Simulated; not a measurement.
## Ligand exchange: C3H5F3 + CH8O4Si2 → C3H5F3O + CH8O3Si2

Gas-phase species: C3H5F3 (1,2,3-trifluoropropane) `FCC(F)CF`, singlet; CH8O4Si2 `C[SiH](O)O[SiH](O)O`, singlet; C3H5F3O `OC(F)(CF)CF`, singlet; CH8O3Si2 `C[SiH](O)O[SiH2]O`, singlet. The partners trade H for OH: C–H and Si–OH bonds give way to C–OH and Si–H.

Shapes, held fixed at every level: PBE0-D4/def2-TZVP. Flexible molecules stand in one conformer, not always the lowest. Programs: an electronic-structure code. Electronic energies: no zero-point or thermal term.

Task: Estimate ΔE of this reaction.

Result: The highest level, CCSD(T)/CBS estimate, gives ΔE = +151.4 kJ/mol; the levels span +138.3 to +153.0. The column of differences is taken from that level and isn't an error. No measured value is set beside it here. The CBS estimate extrapolates MP2 from def2-TZVPP and def2-QZVPP and adds CCSD(T) − MP2 in the triple-zeta set, cores frozen.

```tsv
level	kind	ΔE (kJ/mol)	less CCSD(T)/CBS estimate
PBE-D4/def2-TZVPP	GGA	+138.3	-13.1
wB97X-V/def2-TZVPP	range-separated hybrid	+140.9	-10.5
B2PLYP/def2-TZVPP	double hybrid	+151.8	+0.4
MP2/def2-TZVPP	perturbation theory	+153.0	+1.6
CCSD(T)/def2-TZVPP	coupled cluster or CI	+146.8	-4.6
CCSD/def2-TZVPP	coupled cluster or CI	+150.1	-1.3
CCSD(T)/CBS estimate	coupled cluster or CI	+151.4	0.0
```

Timing: 22 timed runs behind this (inputs of 11 to 15 atoms) needed 2 s to 8.4 min of wall time each (median 6.8 s), on 2 to 4 threads of AMD EPYC 7R13 or Arm Neoverse V2 (where recorded), plus one NVIDIA H100 GPU for 10 of the runs. Some hosts and some GPUs were shared with other jobs. The program was a development build.
